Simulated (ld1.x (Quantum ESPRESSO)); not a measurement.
# Pseudopotential generation for Yb (Z = 70): RRKJ, PBEsol, scalar-relativistic.

Input for ld1.x (Quantum ESPRESSO) 7.5:

```
&input
   title='Yb', zed=70., rel=1, dft='PBESOL', iswitch=3,
   config='[Xe] 4f14 5d0 6s1.5 6p0.5',
   nld=3, rlderiv=2.60, eminld=-6.0, emaxld=5.0, deld=0.02
 /
 &inputp
   pseudotype=2, tm=.false., lloc=1,
   nlcc=.true., new_core_ps=.true.,
   file_pseudopw='Yb.UPF', file_wfcaegen='ae.wfc', file_wfcncgen='nc.wfc', file_beta='beta', file_chi='chi'
 /
3
5S  1  0   2.00   0.00  1.45  1.45  0.0
5D  3  2   0.00   0.00  2.40  2.40  0.0
5P  2  1   6.00   0.00  2.40  2.40  0.0
 &test
   configts(1)='5s2 5p6 5d0 6s1.5 6p0.5'
 /
```

Command:

```bash
ld1.x < Yb.in > Yb.out
```

Resulting log (shortened: banner, matrices, multipoles, cross overlaps and the repeated all-electron block are left out):

```
[... start of the log left out ...]
     s(2P/2P) =  1.000000  <r> =   0.0742  <r2> =    0.0067  r(max) =   0.0572
     s(3S/3S) =  1.000000  <r> =   0.2168  <r2> =    0.0537  r(max) =   0.1997
     s(3P/3P) =  1.000000  <r> =   0.2163  <r2> =    0.0542  r(max) =   0.1972
     s(4S/4S) =  1.000000  <r> =   0.4880  <r2> =    0.2689  r(max) =   0.4557
     s(4P/4P) =  1.000000  <r> =   0.5184  <r2> =    0.3059  r(max) =   0.4790
     s(3D/3D) =  1.000000  <r> =   0.1961  <r2> =    0.0451  r(max) =   0.1595
     s(5S/5S) =  1.000000  <r> =   1.2079  <r2> =    1.6459  r(max) =   1.0661
     s(5P/5P) =  1.000000  <r> =   1.4492  <r2> =    2.4005  r(max) =   1.2386
     s(4D/4D) =  1.000000  <r> =   0.5602  <r2> =    0.3646  r(max) =   0.4912
     s(4F/4F) =  1.000000  <r> =   0.7895  <r2> =    0.8777  r(max) =   0.4851
     s(5D/5D) =  1.000000  <r> =   3.5422  <r2> =   16.4833  r(max) =   2.0422
     s(6S/6S) =  1.000000  <r> =   3.8630  <r2> =   17.0407  r(max) =   3.2430
     s(6P/6P) =  1.000000  <r> =   5.6299  <r2> =   36.7153  r(max) =   4.6021

     ------------------------ End of All-electron run ------------------------

     --------------------- Generating NC pseudopotential ---------------------

      Generating local pot.: lloc=1, matching radius rcloc =   2.4000

      Computing core charge for nlcc:

       r > 0.98 : true rho core
      Core charge pseudized with two Bessel functions
      Integrated core pseudo-charge :  27.15

      Wfc   5S  rcut= 1.457  Estimated cut-off energy=       61.09 Ry
     l=   0 Node at 0.32923113
      This function has    1 nodes for 0 < r <    1.457

 %%%%%%%%%%%%%%%%%%%%%%%%%%%%%%%%%%%%%%%%%%%%%%%%%%%%%%%%%%%%%%%%%%%%%%%%%%%%%%
     Error in routine compute_phi (1):
     phi has nodes before r_c
 %%%%%%%%%%%%%%%%%%%%%%%%%%%%%%%%%%%%%%%%%%%%%%%%%%%%%%%%%%%%%%%%%%%%%%%%%%%%%%

     stopping ...
```

The run stopped because the RRKJ expansion in Bessel functions gave a pseudo-wave with a node inside its radius.

The run took about 0.22 s on one core of a shared server CPU.
